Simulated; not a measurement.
Results of a calculation; reference values are marked as such.
Cf II, configuration [Rn] 5f10 6d0.5 7s0.5 (fractional occupations, a model configuration).

Code: a radial shooting solver on a logarithmic mesh with Libxc functionals. Model: Dirac Kohn-Sham, PBEsol, spin-unpolarised, spherical densities, finite nucleus; open shells are shared between the two j in proportion to 2j + 1; Fermi nuclear charge, rms radius 5.84 fm (estimated from 0.836 A^(1/3) + 0.57 fm).

Energy parts (Ry):
| part | energy |
|---|---|
| total | -66134.9101 |
| kinetic | 83930.6038 |
| electron-nucleus | -173417.3474 |
| Hartree | 24414.3897 |
| exchange-correlation | -1062.5562 |

Orbitals (lengths in bohr, moments of r in powers of bohr; r(90%) holds 90 % of the orbital's charge):
orbital     occ.  eigenvalue (Ry)  r(90%)       <r^4>      <r^2>      <r>  small-component weight
1s1/2          2        -9927.539  0.0231   1.393e-07  0.0002183  0.01241                1.48e-01
2s1/2          2        -1900.464  0.0814  0.00001826   0.003179  0.05118                3.53e-02
2p1/2          2        -1839.407  0.0700  0.00001019   0.002153  0.04101                3.55e-02
2p3/2          4        -1452.576  0.0848  0.00002158   0.003310  0.05209                2.92e-02
3s1/2          2        -489.5456   0.198   0.0006480    0.02062   0.1337                1.22e-02
3p1/2          2        -461.0412   0.190   0.0005412    0.01836   0.1250                1.22e-02
3p3/2          4        -370.4469   0.217   0.0009328    0.02441   0.1448                1.03e-02
3d3/2          4        -325.2549   0.193   0.0005803    0.01816   0.1244                1.02e-02
3d5/2          6        -307.5732   0.201   0.0006751    0.01975   0.1301                9.79e-03
4s1/2          2        -129.4365   0.414     0.01274    0.09434   0.2888                4.55e-03
4p1/2          2        -116.2164   0.415     0.01273    0.09321   0.2859                4.45e-03
4p3/2          4        -91.84580   0.468     0.02067     0.1193   0.3241                3.73e-03
4d3/2          4        -70.84416   0.471     0.02088     0.1167   0.3183                3.52e-03
4d5/2          6        -66.46901   0.486     0.02376     0.1247   0.3294                3.35e-03
4f5/2          6        -38.79042   0.482     0.02275     0.1142   0.3132                3.01e-03
4f7/2          8        -37.59124   0.489     0.02419     0.1179   0.3185                2.94e-03
5s1/2          2        -29.79121   0.832      0.2121     0.3895   0.5901                1.56e-03
5p1/2          2        -24.38804   0.865      0.2466     0.4165   0.6088                1.46e-03
5p3/2          4        -18.18106   0.980      0.4064     0.5340   0.6896                1.19e-03
5d3/2          4        -10.24667    1.10      0.6415     0.6528   0.7580                9.74e-04
5d5/2          6         -9.32432    1.14      0.7441     0.7021   0.7860                9.15e-04
5f5/2    4.28571         -0.80785    1.91       7.235      1.728    1.175                4.59e-04
5f7/2    5.71429         -0.68892    2.01       9.230      1.899    1.225                4.32e-04
6s1/2          2         -4.55332    1.86       5.294      1.911    1.307                3.73e-04
6p1/2          2         -2.96564    2.11       8.741      2.406    1.461                2.96e-04
6p3/2          4         -2.01666    2.54       18.03      3.420    1.739                2.06e-04
6d3/2        0.2         -0.47982    4.67       204.3      10.34    2.944                6.75e-05
6d5/2        0.3         -0.43695    5.01       269.5      11.90    3.158                5.75e-05
7s1/2        0.5         -0.66695    5.23       321.0      14.56    3.597                4.53e-05

The highest occupied level is 6d5/2 at -5.945 eV. The electron density at the nucleus is 1.026e+07 e/bohr^3. Summed over all electrons, <r^2> = 68.15 bohr^2, which gives a Langevin (diamagnetic) susceptibility term of -54 x 10^-6 cm^3/mol. The density falls to 0.001 e/bohr^3 at r = 4.30 bohr.

The run behind this took 0.29 s of wall time on one thread (processor not recorded).
